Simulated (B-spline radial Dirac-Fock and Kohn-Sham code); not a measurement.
Conversion-electron coefficients: Fm, 302 keV

Z = 100 (fermium), transition energy 302 keV. Method: a Dirac-Hartree-Slater potential of the neutral atom with a Latter tail (no hole, which puts coefficients of high multipoles low close above an edge), finite nucleus with surface currents. Computed with a radial finite-basis atomic code. Subshells that would emit electrons below 1 keV are left out.

| subshell | electron energy (keV) | E1 | E4 | E5 | M1 | M2 |
| --- | --- | --- | --- | --- | --- | --- |
| K | 159.34 | 0.0366 | 0.443 | 0.957 | 1.58 | 3.94 |
| L1 | 274.38 | 0.00521 | 0.955 | 4.50 | 0.297 | 1.18 |
| L2 | 275.21 | 0.00192 | 6.87 | 36.0 | 0.0457 | 0.207 |
| L3 | 281.11 | 0.00100 | 1.34 | 6.60 | 0.00104 | 0.0990 |
| M1 | 294.82 | 0.00122 | 0.319 | 1.62 | 0.0724 | 0.309 |
| M2 | 295.22 | 0.000490 | 2.12 | 11.8 | 0.0125 | 0.0597 |
| M3 | 296.61 | 0.000274 | 0.415 | 2.11 | 0.000297 | 0.0302 |
| M4 | 297.24 | 1.02e-05 | 0.0649 | 1.02 | 1.14e-05 | 0.000580 |
| M5 | 297.51 | 1.05e-05 | 0.0358 | 0.408 | 6.65e-06 | 3.36e-05 |
| total |  | 0.0475 | 13.7 | 71.7 | 2.04 | 5.98 |

Task: For a pure E5 transition, what fraction of decays emits a photon?

Result: 1/(1 + α) = 0.0138 with the total α = 71.7; the total includes the outer subshells that are not listed.
